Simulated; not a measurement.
Species: Lv I. Configuration: [Rn] 5f14 6d10 7s2 7p4 (a chosen configuration; the ground configuration is not known).

Calculated with a radial shooting solver on a logarithmic mesh with Libxc functionals: Dirac Kohn-Sham, HCTH/407, spin-unpolarised, spherical densities, finite nucleus; open shells fill j = l - 1/2 first; Fermi nuclear charge, rms radius 6.12 fm (estimated from 0.836 A^(1/3) + 0.57 fm).

Energy parts (hartree):
total: -52260.4252
kinetic: 77908.4114
electron-nucleus: -147763.8544
Hartree: 18373.5503
exchange-correlation: -778.5325

Orbitals (lengths in bohr, moments of r in powers of bohr; r(90%) holds 90 % of the orbital's charge):
| orbital | occ. | eigenvalue (hartree) | <r^4> | <r^2> | r(90%) | <r> |
|---|---|---|---|---|---|---|
| 1s1/2 | 2 | -7751.267 | 4.956e-08 | 0.0001239 | 0.0176 | 0.009158 |
| 2s1/2 | 2 | -1604.460 | 5.763e-06 | 0.001744 | 0.0610 | 0.03749 |
| 2p1/2 | 2 | -1570.684 | 2.896e-06 | 0.001095 | 0.0509 | 0.02865 |
| 2p3/2 | 4 | -1081.456 | 9.971e-06 | 0.002241 | 0.0699 | 0.04280 |
| 3s1/2 | 2 | -433.9748 | 0.0002101 | 0.01165 | 0.149 | 0.1000 |
| 3p1/2 | 2 | -415.9680 | 0.0001660 | 0.01005 | 0.141 | 0.09191 |
| 3p3/2 | 4 | -296.8812 | 0.0004031 | 0.01602 | 0.176 | 0.1171 |
| 3d3/2 | 4 | -267.2079 | 0.0002401 | 0.01166 | 0.155 | 0.09959 |
| 3d5/2 | 6 | -247.8285 | 0.0002981 | 0.01316 | 0.164 | 0.1063 |
| 4s1/2 | 2 | -126.4927 | 0.003925 | 0.05233 | 0.308 | 0.2147 |
| 4p1/2 | 2 | -117.3275 | 0.003714 | 0.05029 | 0.305 | 0.2095 |
| 4p3/2 | 4 | -82.95340 | 0.007912 | 0.07404 | 0.368 | 0.2551 |
| 4d3/2 | 4 | -68.38963 | 0.007376 | 0.06975 | 0.363 | 0.2460 |
| 4d5/2 | 6 | -63.06542 | 0.008783 | 0.07634 | 0.379 | 0.2577 |
| 4f5/2 | 6 | -43.98604 | 0.006957 | 0.06446 | 0.359 | 0.2365 |
| 4f7/2 | 8 | -42.39880 | 0.007542 | 0.06731 | 0.367 | 0.2420 |
| 5s1/2 | 2 | -34.22283 | 0.05522 | 0.1996 | 0.594 | 0.4221 |
| 5p1/2 | 2 | -29.98774 | 0.05898 | 0.2048 | 0.605 | 0.4266 |
| 5p3/2 | 4 | -19.86248 | 0.1234 | 0.2967 | 0.727 | 0.5141 |
| 5d3/2 | 4 | -13.61412 | 0.1570 | 0.3288 | 0.775 | 0.5388 |
| 5d5/2 | 6 | -12.21789 | 0.1879 | 0.3597 | 0.810 | 0.5638 |
| 5f5/2 | 6 | -4.74473 | 0.3442 | 0.4625 | 0.944 | 0.6327 |
| 5f7/2 | 8 | -4.42864 | 0.3782 | 0.4843 | 0.966 | 0.6475 |
| 6s1/2 | 2 | -6.92978 | 0.8687 | 0.7914 | 1.18 | 0.8431 |
| 6p1/2 | 2 | -5.30605 | 1.098 | 0.8818 | 1.25 | 0.8885 |
| 6p3/2 | 4 | -2.98433 | 2.670 | 1.366 | 1.57 | 1.106 |
| 6d3/2 | 4 | -1.05391 | 6.898 | 2.094 | 1.99 | 1.357 |
| 6d5/2 | 6 | -0.84699 | 9.226 | 2.401 | 2.14 | 1.451 |
| 7s1/2 | 2 | -0.75138 | 28.25 | 4.354 | 2.83 | 1.970 |
| 7p1/2 | 2 | -0.36620 | 63.87 | 6.275 | 3.46 | 2.346 |
| 7p3/2 | 2 | -0.13421 | 368.1 | 14.34 | 5.43 | 3.500 |

The highest occupied level is 7p3/2 at -3.652 eV. The electron density at the nucleus is 5.045e+07 e/bohr^3. Summed over all electrons, <r^2> = 96.06 bohr^2, which gives a Langevin (diamagnetic) susceptibility term of -76.1 x 10^-6 cm^3/mol. The density falls to 0.001 e/bohr^3 at r = 4.83 bohr.

Cost: the run behind this took 0.28 s on one thread of Arm Neoverse N1. The host was shared, so the time is rough.
